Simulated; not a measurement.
Several starts with the same atoms were relaxed. [Cl4HSi2]+. Multiplicity 1 throughout.

Start A:

```xyz
7

Cl     2.6127    -1.2957    -0.2357
Si     1.3128     0.1495    -0.2982
Si    -1.0440    -0.0445     0.2305
Cl    -1.2220     0.3278     2.1872
Cl    -1.5876    -1.9045    -0.2658
Cl    -1.9462     1.3297    -0.9051
H      1.8744     1.4377    -0.7130
```
Charge +1, spin multiplicity 1.

Level of theory: B3LYP (VWN5)/def2-TZVP, restricted as run.

```json
[
 {"": "A", "start": "torsions set: Cl1-Si2-Si3-Cl4 = 90 deg", "first stationary point": "very flat minimum", "final structure": "same bonds", "point group; torsions Cl1-Si2-Si3-Cl4 (°)": "Cs; 121", "ΔE (kcal/mol)": "0.0"},
 {"": "B", "start": "torsions set: Cl1-Si2-Si3-Cl4 = 120 deg", "first stationary point": "very flat minimum", "final structure": "same bonds", "point group; torsions Cl1-Si2-Si3-Cl4 (°)": "Cs; 121", "ΔE (kcal/mol)": "0.0"},
 {"": "C", "start": "torsions set: Cl1-Si2-Si3-Cl4 = 0 deg", "first stationary point": "very flat minimum", "final structure": "same bonds", "point group; torsions Cl1-Si2-Si3-Cl4 (°)": "Cs; -1", "ΔE (kcal/mol)": "0.0"},
 {"": "D", "start": "reference geometry (rough xTB geometry)", "first stationary point": "very flat minimum", "final structure": "same bonds", "point group; torsions Cl1-Si2-Si3-Cl4 (°)": "Cs; 120", "ΔE (kcal/mol)": "0.0"},
 {"": "E", "start": "flat 2D drawing taken as the geometry", "first stationary point": "saddle of order 2 (Cs; mode on H/Si/Cl; against the end: Si–Si 2.50 against 2.39 Å; Cl–Si 1.99/2.03/2.07/2.10 against 1.98/2.01/2.02 Å; sorted bond angles differing by up to 53°)", "final structure": "same bonds", "point group; torsions Cl1-Si2-Si3-Cl4 (°)": "Cs; -121", "ΔE (kcal/mol)": "0.0"}
]
```

A symmetric start tends to keep its symmetry and may stop on a saddle point; such points were followed down their imaginary modes. ΔE is the electronic energy of the final structure above the lowest one found. Bonds are judged by distance (1.2 times the sum of covalent radii, 1.32 for bridging hydrogen, 1.5 where pieces are held stiffly; atoms across a flat four-ring of two O, N, S or halogen bridges, and doubly bridged s-block atoms, are not joined). A few starts can't show that the lowest structure is among them.
